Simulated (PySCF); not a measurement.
F4Hf, triplet, geometry from GFN2-xTB (such geometries of metal compounds can be far from the true shape) (the multiplicity is a formal guess) (core potentials on Hf). Base run: M062X/def2-SVP (PySCF).

PySCF was given this input:
```python
from pyscf import gto, scf, dft

mol = gto.M(
    atom='''
Hf   -0.016864    0.002519   -0.000394
F     0.409162    1.233944   -1.338766
F    -0.030610   -1.290481    1.347608
F    -0.291788   -1.320995   -1.289126
F     0.048147    1.357384    1.283435
''',
    basis='def2-svp',
    ecp={'Hf': 'def2-svp'},
    charge=0,
    spin=2,
    verbose=4,
)

mf = dft.UKS(mol)
mf.xc = 'm062x'
mf.kernel()
```

Variants of this job, named by their change:

```tsv
change	ΔE vs base (eV)	<S^2>	SCF cycles	outcome
base	0.00	2.013	14	converged
charge = 0; multiplicity = 7; reference = restricted open-shell	-	-	50	not converged
charge = 0; multiplicity = 5	-	-	50	not converged
charge = 0; multiplicity = 7	21.06	12.041	50	converged
charge = -1; multiplicity = 2; reference = restricted open-shell	-8.22	0.750	10	converged
charge = 0; multiplicity = 5; reference = restricted open-shell	-	-	50	not converged
charge = -1; multiplicity = 2	-8.23	0.751	10	converged
charge = 0; multiplicity = 1	-5.95	0.000	9	converged
charge = 1; multiplicity = 2	8.32	0.765	15	converged
charge = 2; multiplicity = 3	-	-	50	not converged
charge = 1; multiplicity = 2; reference = restricted open-shell	8.43	0.750	15	converged
reference = restricted open-shell	0.11	2.000	14	converged
charge = 1; multiplicity = 4	-	-	50	not converged
```

Open shells are given as the SCF converged; they aren't shown to be the lowest states, and a large step between rows can be another state.

All states are at the same geometry, so the differences are vertical. Another spin state of an ion may lie lower. Anions depend strongly on diffuse functions, and one that lies above the neutral species isn't bound at this level. A row whose <S^2> is well above S(S+1) is a mixture of spin states.
